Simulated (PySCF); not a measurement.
Al, doublet.

PySCF was given this input:
```python
from pyscf import gto, scf, dft

mol = gto.M(
    atom='''
Al    0.000000    0.000000    0.000000
''',
    basis='def2-tzvp',
    charge=0,
    spin=1,
    verbose=5,
)

mf = dft.UKS(mol)
mf.xc = 'camb3lyp'
mf.kernel()
mf.analyze()
```

### Question
What HOMO energy does CAMB3LYP/def2-TZVP (PySCF) give?

### Answer
-4.84 eV

### Question
Estimate the <S^2> that CAMB3LYP/def2-TZVP returns for this input.

### Answer
0.756

### Question
Estimate the total energy that CAMB3LYP/def2-TZVP returns for this input.

### Answer
-242.3680 Eh

These values belong to the state on which the SCF converged, which isn't shown to be the lowest.
